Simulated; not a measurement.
Program: an electronic-structure code. Geometries: PBE0-D4/def2-TZVP. ΔE: electronic, gas phase. CBS: MP2 limit from def2 TZ/QZ plus the TZ coupled-cluster correction, frozen cores. This one scheme is used for every species. Functionals use def2-TZVPP. def2 core potentials past Kr. For Te outer-core shells are correlated without core-valence functions, which leaves a few kJ/mol of doubt a bond. Each species was taken in one conformer, which may not be the lowest.

Reaction (formal exchange of groups at the Si–N bond): `N[SiH2]C[TeH]` + SiH₄ → `[SiH3][SiH2]C[TeH]` + NH₃

CCSD(T)/CBS gives +47.9 kJ/mol.

Q: Another level gave +53.8 kJ/mol. Which?
A. ωB97X-V/def2-TZVPP
B. PBE/def2-TZVPP
C. PBE-D4/def2-TZVPP
D. ωB97M-V/def2-TZVPP

A: D. ωB97M-V 53.8, PBE 35.6, PBE-D4 30.8, ωB97X-V 48.8 kJ/mol.

Largest T1 diagnostic among the species: 0.012.

The D4 term adds −7.9 kJ/mol with B3LYP and −4.5 kJ/mol with PBE0; it sums over pairs of atoms, weighted by their polarisabilities, and B3LYP, whose exchange is more repulsive, gets the larger term. In def2-TZVPP, CCSD(T) changes the Hartree–Fock value by −23.2 kJ/mol (the triples alone add −3.2 kJ/mol) and MP2 changes it by −17.4 kJ/mol. From PBE to PBE0 (25 % exact exchange), in def2-TZVPP and without D4, ΔE moves by +4.8 kJ/mol.

CCSD(T)/CBS has its own doubt, a few kJ/mol and more with outer-core shells, so smaller differences from it don't rank the levels.

B3LYP here is the variant with VWN-RPA as its local correlation; programs differ in this.

Wall-clock times of runs on species here (4 to 12 atoms): PBE0-D4/def2-TZVPP single point (4 runs), 0.45 to 3.9 s each; B97M-V/def2-TZVPP single point (3 runs), 1.2 to 10 s each; PBE0-D4/def2-TZVP vibrational analysis (3 runs), 7.5 s to 2.4 min each; CCSD(T)/def2-TZVPP single point (4 runs), 1 s to 3.8 min each. They ran on 2 to 4 threads of various AMD EPYC and Arm Neoverse processors (where recorded). Some hosts were shared with other jobs. The program was a development build.
